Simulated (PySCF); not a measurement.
Compound: 1,2-benzisothiazole, C7H5NS.
Bonds: C1–C2 (aromatic), C2–C3 (aromatic), C3–C4 (aromatic), C4–S5 (aromatic), S5–N6 (aromatic), N6–C7 (aromatic), C7–C8 (aromatic), C8–C9 (aromatic), C1–C9 (aromatic), C4–C8 (aromatic). Hydrogens: H10 on C1; H11 on C2; H12 on C3; H13 on C7; H14 on C9.

The same species was optimised twice, with GFN2-xTB and with PBE0-D3(BJ)/def2-SVP (PySCF), and the same property calculations (PySCF, gas phase) were run on both structures.

| coordinate | GFN2-xTB | PBE0-D3(BJ)/def2-SVP | change |
| --- | --- | --- | --- |
| S5–N6 (Å) | 1.644 | 1.674 | +0.030 |
| C7–C8 (Å) | 1.424 | 1.438 | +0.014 |
| C3–C4 (Å) | 1.389 | 1.401 | +0.012 |
| C1–C2 (Å) | 1.399 | 1.409 | +0.010 |
| C1–C9 (Å) | 1.375 | 1.384 | +0.009 |
| C2–C3 (Å) | 1.378 | 1.386 | +0.008 |
| C8–C9 (Å) | 1.397 | 1.405 | +0.008 |
| N6–C7 (Å) | 1.296 | 1.300 | +0.004 |
| C4–S5 (Å) | 1.738 | 1.733 | -0.005 |
| C4–C8 (Å) | 1.411 | 1.414 | +0.003 |
| S5–N6–C7 (°) | 112.6 | 110.9 | -1.7 |
| C4–S5–N6 (°) | 93.5 | 94.5 | +1.0 |
| N6–C7–C8 (°) | 116.1 | 116.7 | +0.6 |
| C7–C8–C9 (°) | 131.4 | 130.8 | -0.6 |
| C3–C4–S5 (°) | 129.9 | 130.4 | +0.5 |
| C2–C1–C9 (°) | 121.1 | 120.7 | -0.4 |
| C4–C8–C7 (°) | 109.2 | 109.5 | +0.3 |
| C3–C4–C8 (°) | 121.5 | 121.3 | -0.2 |

Rotational constants: A = 3322, B = 1320, C = 944.8 MHz (GFN2-xTB) against A = 3282, B = 1305, C = 933.5 MHz (PBE0-D3(BJ)/def2-SVP). Point groups within 0.08 Å: Cs and Cs.

On the GFN2-xTB structure: lowest singlet, TDDFT (eV) 4.60 [PBE0/def2-SVPD]; lowest triplet, Tamm–Dancoff (eV) 3.37 [PBE0/def2-SVPD]; isotropic polarisability (au) 101.7 [PBE0/def2-SVPD]; HOMO (eV) -6.80 [PBE0/def2-SVPD]; LUMO (eV) -1.42 [PBE0/def2-SVPD]; dipole (D) 2.73 [PBE0/def2-SVPD]; HOMO (eV) -6.83 [PBE0/pcSseg-1]; LUMO (eV) -1.39 [PBE0/pcSseg-1]; dipole (D) 2.74 [PBE0/pcSseg-1]; GIAO shielding of C1 (ppm) 57.1 [PBE0/pcSseg-1]; GIAO shielding of C2 (ppm) 55.2 [PBE0/pcSseg-1]; GIAO shielding of C3 (ppm) 61.4 [PBE0/pcSseg-1]; GIAO shielding of C4 (ppm) 24.0 [PBE0/pcSseg-1]; GIAO shielding of S5 (ppm) 154.2 [PBE0/pcSseg-1]; GIAO shielding of N6 (ppm) -81.8 [PBE0/pcSseg-1]; GIAO shielding of C7 (ppm) 29.4 [PBE0/pcSseg-1]; GIAO shielding of C8 (ppm) 47.6 [PBE0/pcSseg-1].

**Question.** What do these properties become on the PBE0-D3(BJ)/def2-SVP structure?

**Answer.** 
```csv
property,level,on GFN2-xTB,on PBE0-D3(BJ)/def2-SVP,change
"lowest singlet, TDDFT (eV)",PBE0/def2-SVPD,4.60,4.52,-0.08
"lowest triplet, Tamm–Dancoff (eV)",PBE0/def2-SVPD,3.37,3.35,-0.02
isotropic polarisability (au),PBE0/def2-SVPD,101.7,103.3,+1.6
HOMO (eV),PBE0/def2-SVPD,-6.80,-6.81,-0.01
LUMO (eV),PBE0/def2-SVPD,-1.42,-1.47,-0.05
dipole (D),PBE0/def2-SVPD,2.73,2.82,+0.09
"energy, GFN2-xTB geometry as zero (kcal/mol)",PBE0/def2-SVPD,0.0,-1.2,-1.2
HOMO (eV),PBE0/pcSseg-1,-6.83,-6.84,-0.01
LUMO (eV),PBE0/pcSseg-1,-1.39,-1.45,-0.06
dipole (D),PBE0/pcSseg-1,2.74,2.84,+0.10
"energy, GFN2-xTB geometry as zero (kcal/mol)",PBE0/pcSseg-1,0.0,-0.7,-0.7
GIAO shielding of C1 (ppm),PBE0/pcSseg-1,57.1,54.8,-2.3
GIAO shielding of C2 (ppm),PBE0/pcSseg-1,55.2,51.9,-3.3
GIAO shielding of C3 (ppm),PBE0/pcSseg-1,61.4,59.7,-1.7
GIAO shielding of C4 (ppm),PBE0/pcSseg-1,24.0,25.0,+1.0
GIAO shielding of S5 (ppm),PBE0/pcSseg-1,154.2,132.0,-22.2
GIAO shielding of N6 (ppm),PBE0/pcSseg-1,-81.8,-89.8,-8.0
GIAO shielding of C7 (ppm),PBE0/pcSseg-1,29.4,25.9,-3.5
GIAO shielding of C8 (ppm),PBE0/pcSseg-1,47.6,45.2,-2.4
```

The heavy atoms differ by 0.017 Å rms after alignment. Among bonds between heavy atoms S5–N6 changes most (+0.030 Å). Changes are differences of the printed values. Neither structure is proved a minimum here.

Wall-clock times with 14 atoms in the input: PBE0/pcSseg-1 NMR shielding (2 runs), 16 to 26 s each; PBE0-D3(BJ)/def2-SVP geometry optimisation, 34 s; TDDFT PBE0/def2-SVPD (2 runs), 46 s to 1.7 min each. They ran on one thread (processor not recorded). The times give a sense of scale, and aren't a controlled comparison.
